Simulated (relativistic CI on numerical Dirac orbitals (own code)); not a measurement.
**Line list: Forbidden lines, Hs⁵⁵⁺**

These numbers are calculated, not measured: Dirac-Coulomb-Breit CI, separate exchange-only KLI orbitals for each configuration, QED by a radiative potential, unscaled Slater integrals (own radial code, finite nucleus).

CI space (outside the closed core [Ar] 3d10): 4s2 4p6 4d10 4f7, 4s2 4p6 4d9 4f8, 4s2 4p6 4d10 4f6 5s, 4s2 4p5 4d10 4f8, 4s2 4p6 4d10 4f5 5s2, 4s2 4p6 4d10 4f6 5p, 4s 4p6 4d10 4f8, 4s2 4p6 4d10 4f6 6s, 4p6 4d10 4f9, 4p6 4d10 4f7 5s2. Levels of other configurations are missing.

```csv
λ vac (Å),Lower,Upper,Type,A (s⁻¹),gf,Branching (%)
318.32,4s2 4p6 4d10 4f7 6P°_7/2 [2],4s2 4p6 4d10 4f7 6P°_5/2 [23],M1,3.90e+05,3.55e-05,42.4
331.77,4s2 4p6 4d10 4f7 4H°_9/2 [3],4s2 4p6 4d10 4f7 4K°_11/2 [33],M1,1.38e+05,2.72e-05,25.0
340.46,4s2 4p6 4d10 4f7 6P°_7/2 [2],4s2 4p6 4d10 4f7 6D°_9/2 [21],M1,2.13e+05,3.70e-05,36.2
354.20,4s2 4p6 4d10 4f7 4F°_5/2 [4],4s2 4p6 4d10 4f7 6D°_3/2 [30],M1,7.25e+05,5.46e-05,86.1
373.55,4s2 4p6 4d10 4f7 4K°_17/2 [5],4s2 4p6 4d10 4f7 2M°_19/2 [29],M1,1.63e+05,6.83e-05,99.7
376.40,4s2 4p6 4d10 4f7 4D°_7/2 [1],4s2 4p6 4d10 4f7 4F°_5/2 [4],M1,5.65e+05,7.19e-05,100.0
378.32,4s2 4p6 4d10 4f7 4D°_7/2 [1],4s2 4p6 4d10 4f7 4H°_9/2 [3],M1,2.89e+05,6.20e-05,99.1
380.06,4s2 4p6 4d10 4f7 2H°_11/2 [6],4s2 4p6 4d10 4f7 4G°_9/2 [34],M1,1.77e+05,3.83e-05,47.1
380.84,4s2 4p6 4d10 4f7 2H°_11/2 [6],4s2 4p6 4d10 4f7 4K°_11/2 [33],M1,3.51e+05,9.16e-05,63.8
390.55,4s2 4p6 4d10 4f7 4H°_9/2 [3],4s2 4p6 4d10 4f7 6I°_11/2 [24],M1,2.68e+05,7.35e-05,66.7
395.26,4s2 4p6 4d10 4f7 4K°_17/2 [5],4s2 4p6 4d10 4f7 6I°_15/2 [25],M1,1.80e+05,6.74e-05,59.1
396.12,4s2 4p6 4d10 4f7 4F°_5/2 [4],4s2 4p6 4d10 4f7 6P°_5/2 [23],M1,4.29e+05,6.05e-05,46.7
397.83,4s2 4p6 4d10 4f7 2I°_13/2 [8],4s2 4p6 4d10 4f7 4H°_13/2 [31],M1,3.00e+05,9.96e-05,81.6
407.64,4s2 4p6 4d10 4f7 6P°_7/2 [2],4s2 4p6 4d10 4f7 8S°_7/2 [19],M1,8.47e+05,1.69e-04,95.5
428.50,4s2 4p6 4d10 4f7 4H°_9/2 [3],4s2 4p6 4d10 4f7 6D°_9/2 [21],M1,2.56e+05,7.04e-05,43.5
431.82,4s2 4p6 4d10 4f7 2H°_11/2 [6],4s2 4p6 4d10 4f7 6I°_13/2 [27],M1,1.71e+05,6.69e-05,59.6
433.87,4s2 4p6 4d10 4f7 4K°_17/2 [5],4s2 4p6 4d10 4f7 6I°_17/2 [22],M1,3.83e+05,1.95e-04,96.1
440.79,4s2 4p6 4d10 4f7 2F°_7/2 [7],4s2 4p6 4d10 4f7 6D°_7/2 [26],M1,3.19e+05,7.44e-05,58.1
451.02,4s2 4p6 4d10 4f7 2I°_13/2 [8],4s2 4p6 4d10 4f7 6I°_15/2 [25],M1,1.07e+05,5.21e-05,35.1
490.25,4s2 4p6 4d10 4f7 4D°_7/2 [1],4s2 4p6 4d10 4f7 6P°_7/2 [2],M1,4.04e+05,1.16e-04,100.0
```

Terms are leading LS components. Brackets give the number of a level in order of energy, since labels repeat. The list gives strong lines, with weight on those to low levels, among the lowest 400 of 8893 levels, so that lines to higher ones, which can be the strongest, are missing. Levels whose partners in the same complex of configurations lie outside the list can be far off, and so can their lines. Rates are taken at the computed energies, electric ones in the length gauge.

At this charge energies of transitions that change n are usually good to better than 1 %, and those within a shell (Δn = 0) to a few per cent.

LS names give the leading component of a level, which can be under half, so a name can repeat, a term be missing and a line seem to break the LS rules.

Cost: the calculation behind this took 18 s on one thread (processor not recorded).
